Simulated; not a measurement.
Ionisation ladder of thallium, from Tl44+ to Tl65+. Each ion is in the ground configuration listed by NIST, and IE = E(next ion) - E(this ion). All-electron calculation, scalar-relativistic Kohn-Sham, BLYP, spin-polarised, spherical densities, finite nucleus; open shells are filled with parallel spins first (spin-orbit coupling, left out, can overturn this in heavy ions); Fermi nuclear charge, rms radius 5.4759 fm. Program: a radial shooting solver on a logarithmic mesh with Libxc functionals.

species	configuration	E (hartree)	IE, Delta-SCF (eV)	-e(HOMO) (eV)	HOMO	IE, NIST (eV)	kind	error (eV)
Tl44+	[Kr] 4d1	-18952.1986	2188.2	2158.5	4d up	2202	theory	-13.8
Tl45+	[Kr]	-18871.7826	2493.2	2464.4	4p	2447	theory	+46.2
Tl46+	[Ar] 3d10 4s2 4p5	-18780.1581	2553.9	2525.2	4p down	2508	theory	+45.9
Tl47+	[Ar] 3d10 4s2 4p4	-18686.3043	2614.0	2585.7	4p down	2574	theory	+40.0
Tl48+	[Ar] 3d10 4s2 4p3	-18590.2401	2691.7	2662.0	4p up	2635	theory	+56.7
Tl49+	[Ar] 3d10 4s2 4p2	-18491.3219	2754.0	2724.5	4p up	2854	theory	-100.0
Tl50+	[Ar] 3d10 4s2 4p1	-18390.1138	2815.5	2786.5	4p up	2925	theory	-109.5
Tl51+	[Ar] 3d10 4s2	-18286.6458	3110.5	3081.5	4s	3094	theory	+16.5
Tl52+	[Ar] 3d10 4s1	-18172.3387	3181.3	3151.6	4s up	3165	semi-emp.	+16.6
Tl53+	[Ar] 3d10	-18055.4299	5277.1	5208.9	3d	5234	theory	+43.1
Tl54+	[Ar] 3d9	-17861.5012	5420.0	5351.4	3d down	5371	theory	+49.0
Tl55+	[Ar] 3d8	-17662.3181	5564.0	5494.9	3d down	5518	theory	+46.0
Tl56+	[Ar] 3d7	-17457.8452	5708.7	5639.3	3d down	5674	theory	+34.7
Tl57+	[Ar] 3d6	-17248.0526	5854.1	5784.4	3d down	5824	theory	+30.1
Tl58+	[Ar] 3d5	-17032.9178	6041.9	5969.7	3d up	5969	theory	+72.9
Tl59+	[Ar] 3d4	-16810.8817	6193.0	6120.3	3d up	6241	theory	-48.0
Tl60+	[Ar] 3d3	-16583.2928	6345.0	6271.9	3d up	6392	theory	-47.0
Tl61+	[Ar] 3d2	-16350.1176	6497.8	6424.3	3d up	6560	theory	-62.2
Tl62+	[Ar] 3d1	-16111.3289	6651.0	6577.4	3d up	6714	theory	-63.0
Tl63+	[Ar]	-15866.9084	7306.6	7243.4	3p	7146	theory	+160.6
Tl64+	[Ne] 3s2 3p5	-15598.3975	7441.3	7378.5	3p down	7281	theory	+160.3
Tl65+	[Ne] 3s2 3p4	-15324.9365	7574.0	7512.2	3p down	7430	theory	+144.0

Reference values: NIST Atomic Spectra Database (exp. = measured, semi-emp. = semi-empirical, theory = theoretical value adopted there). Errors are taken from the NIST values before rounding. The ionisation energy per charge of the ion left behind rises most, in proportion, at Tl53+ ([Ar] 3d10), from 60.024 to 97.723 eV. Open shells are spherical and high-spin; term and fine-structure splittings are not resolved. Spin-orbit splitting is averaged out at the scalar-relativistic level.

Cost: 23 timed runs behind this took 0.15 to 0.28 s of wall time each (median 0.2 s), on one thread (processor not recorded).
